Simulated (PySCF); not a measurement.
Compound: C6H11As.
Cartesian coordinates in Å at the PBE0-D3(BJ)/def2-SVP level; atoms count from 1:
```xyz
18
C6H11As angstrom
C     -2.9707   -0.2150   -0.0049
C     -1.7655   -0.1745    0.5680
C     -0.4926    0.1820   -0.1168
C      0.6179   -0.8647    0.0418
C      1.9750   -0.2147   -0.1943
C      2.0626    1.0122    0.7043
As     0.2909    1.9035    0.6172
H     -3.1074    0.0178   -1.0661
H     -3.8647   -0.4773    0.5662
H     -1.6804   -0.4165    1.6366
H     -0.6892    0.3644   -1.1843
H      0.4419   -1.7169   -0.6353
H      0.5850   -1.2718    1.0688
H      2.7985   -0.9236   -0.0028
H      2.0577    0.0923   -1.2515
H      2.2269    0.7218    1.7545
H      2.8640    1.7117    0.4254
H      0.5305    2.5092   -0.7662
```

Jobs on this species (18 atoms, 80 electrons) with PySCF (density fitting). Hardware of each: an Arm Neoverse V2 with one thread, no GPU, shared host. Other jobs ran on the host; a repeat could differ by tens of per cent or more. Peak memory is the resident size of the whole Python process, interpreter and libraries included.

```tsv
level and settings	work	basis functions	SCF cycles	wall time	peak memory
PBE0/def2-SVPD, IEF-PCM chloroform	6 singlets by full TDDFT, polarisability	246	?	?	?
PBE0/pcSseg-1, IEF-PCM chloroform	shieldings, ring-centre shieldings, charges and field gradients	198	?	?	?
PBE/pcSseg-1	shieldings, ring-centre shieldings	198	?	?	?
PBE0/def2-SVPD	10 singlets by full TDDFT, 4 Tamm–Dancoff triplets, polarisability, ΔSCF ions	246	12	3.0 min	1.2 GiB
B3LYP/pcJ-1	spin–spin couplings from 17 perturbed nuclei, spin–dipole term left out	313	12	95 s	1.4 GiB
PBE0/pcSseg-1, IEF-PCM dichloromethane	shieldings, ring-centre shieldings	198	12	24 s	1.2 GiB
PBE0-D3(BJ)/def2-SVP, grid level 1	geometry optimisation from a GFN2-xTB start shaken at random	171	39	74 s	0.72 GiB
PBE0/pcSseg-1	shieldings, ring-centre shieldings, charges and field gradients	198	12	25 s	1.2 GiB
```

Fill in the missing figures.

- PBE0/def2-SVPD, IEF-PCM chloroform; 6 singlets by full TDDFT, polarisability: 39 s, 1.1 GiB, 11 SCF cycles
- PBE0/pcSseg-1, IEF-PCM chloroform; shieldings, ring-centre shieldings, charges and field gradients: 26 s, 1.2 GiB, 12 SCF cycles
- PBE/pcSseg-1; shieldings, ring-centre shieldings: 36 s, 1.1 GiB, 14 SCF cycles

What do all jobs in the table cost together?

About 8.3 min; the longest takes about 36 % of that, and about 7.5 times as long as the shortest.
